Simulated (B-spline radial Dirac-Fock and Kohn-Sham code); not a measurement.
# Pa⁶⁺: non-radiative channels of the 4f7/2 vacancy

System: the Pa⁶⁺ ion, configuration 1s2 2s2 2p6 3s2 3p6 3d10 4s2 4p6 4d10 4f14 5s2 5p6 5d10 6s2 6p5.

Method: a relativistic independent-particle model: LDA orbitals of the hole state, radiative multipoles to third order, Auger rates from the Coulomb interaction with a continuum orbital, Dirac-Fock energies. Computed with a radial B-spline solver. Kinetic energies are configuration averages from the vacuum level; the two-hole energies are estimated from single-hole states.

```
transition  kinetic energy (eV)  width (meV)  share (%)
   N7-O3P1                    –         5.95       10.4
   N7-O3P2                    –         1.91        3.3
   N7-O3P3                    –         6.12       10.7
   N7-O4O4                61.52         1.41        2.5
   N7-O4O5                69.07         14.5       25.2
   N7-O5O5                77.10         11.7       20.4
   N7-O5P1                133.4         1.45        2.5
   N7-O5P2                156.3         1.43        2.5
   N7-O4P3                160.1         3.14        5.5
   N7-O5P3                167.8         6.92       12.1
```

A dash stands for an energy that rests on an unreliable hole state.

The listed channels hold 95 % of the non-radiative rate. Summed by principal shells, of 0.0573 eV in all: NOP 50.6 %, NOO 48.1 %, NPP 1.3 %.
